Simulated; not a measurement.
Values are calculated unless marked as measured or tabulated.
Species: Cf XXXV. Configuration: [Kr] 4d10 4f14 5s2 5p2 (the NIST ground configuration). Level of theory: scalar-relativistic Kohn-Sham, PBE, spin-polarised, spherical densities, finite nucleus; open shells are filled with parallel spins first (spin-orbit coupling, left out, can overturn this in heavy ions); Fermi nuclear charge, rms radius 5.84 fm (estimated from 0.836 A^(1/3) + 0.57 fm) (a radial shooting solver on a logarithmic mesh with Libxc functionals).

Normalised radial functions P(r) = r R(r), r in bohr:

r          4f up  5p down
0.001277  0.0000   0.0123
0.001875  0.0000   0.0224
0.002775  0.0000   0.0410
0.004107  0.0000   0.0740
0.006078  0.0001   0.1302
0.008923  0.0004   0.2171
0.01321   0.0016   0.3401
0.01954   0.0061   0.4692
0.02869   0.0222   0.5117
0.04246   0.0758   0.3104
0.06284   0.2296  -0.2129
0.093     0.5873  -0.6909
0.1365    1.1803  -0.3444
0.2021    1.7868   0.7493
0.2991    1.8373   0.7129
0.4391    1.1667  -0.9303
0.6498    0.3750  -1.5391
0.9616    0.0435  -0.5415
1.423     0.0011  -0.0395

4f up: eigenvalue -1522.9 eV, 0 radial nodes, <r> = 0.305 bohr, 90 % of the charge inside 0.464 bohr. 5p down (empty): eigenvalue -1162.3 eV, 3 radial nodes at r = 0.0547, 0.155, 0.359 bohr, <r> = 0.595 bohr, 90 % of the charge inside 0.831 bohr.

Cost: the calculation behind this took 0.26 s of wall time on one thread (processor not recorded).
